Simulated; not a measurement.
A made-up structure of C$_{2}$H$_{3}$OSi (charge -1), singlet:

C1  (-0.853, 0.789, -0.420)
Si2  (-1.282, -1.002, 0.283)
C3  (0.599, -1.558, 0.790)
O4  (1.739, -0.881, 0.542)
H5  (-1.655, 1.555, -0.858)
H6  (0.086, 1.250, -0.459)
H7  (1.365, -0.154, 0.122)
(Å)

It is relaxed with PBE-D4/def2-SVPD and then PBE0-D4/def2-TZVPD. Atoms count as bonded within 1.22 times the sum of their covalent radii (H–H: 0.88 Å). The end point is not checked to be a true minimum.

(1) Does its bonding change? (Judge from chemistry; the calculation decides.)

Results:

(1) The calculation gives: No: no bond forms or breaks.

Where it ends: The first stage lowers the energy by 1.17 eV in 13 steps. It ends as C₂H₃OSi ([CH2][Si][C][OH]), total charge -1:
C1  (-0.765, 0.724, -0.329)
Si2  (-1.133, -0.963, 0.089)
C3  (0.509, -1.236, 1.077)
O4  (1.559, -0.821, 0.400)
H5  (-1.468, 1.333, -0.901)
H6  (0.040, 1.328, 0.099)
H7  (1.258, -0.365, -0.435)
(Å)

Labels in which every atom is bracketed show which atoms are joined, not bond orders.

For scale, one of the runs: PBE0-D4/def2-TZVPD relaxation, 184 basis functions, launched by `dft run in.yaml --threads 2 --pin off --events-out ev --progress --plain --max-ram 4352MiB`. Hardware: 2 CPU threads of an Arm Neoverse V2, shared host. Wall time about 40 s.
